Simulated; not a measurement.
Species: the seaborgium ion Sg0.5+. Configuration: [Rn] 5f14 6d2.5 7s2 7p1 (fractional occupations, a model configuration). Calculated with a radial shooting solver on a logarithmic mesh with Libxc functionals: scalar-relativistic Kohn-Sham, r2SCAN, spin-unpolarised, spherical densities, finite nucleus; meta-GGA in the generalised Kohn-Sham scheme; Fermi nuclear charge, rms radius 5.97 fm (estimated from 0.836 A^(1/3) + 0.57 fm).

X-ray form factor f0, the Fourier transform of the density (f0(0) = 105.5):

| sin(theta)/lambda (1/angstrom) | f0 (electrons) |
|---|---|
| 0.05 | 103.969 |
| 0.1 | 100.207 |
| 0.15 | 95.555 |
| 0.2 | 90.720 |
| 0.25 | 85.924 |
| 0.3 | 81.243 |
| 0.4 | 72.483 |
| 0.5 | 64.857 |
| 0.6 | 58.468 |
| 0.8 | 48.731 |
| 1 | 41.767 |
| 1.25 | 35.378 |
| 1.5 | 30.396 |
| 2 | 22.539 |

Cost: the run behind this needed 0.15 s of wall time on one thread (processor not recorded).
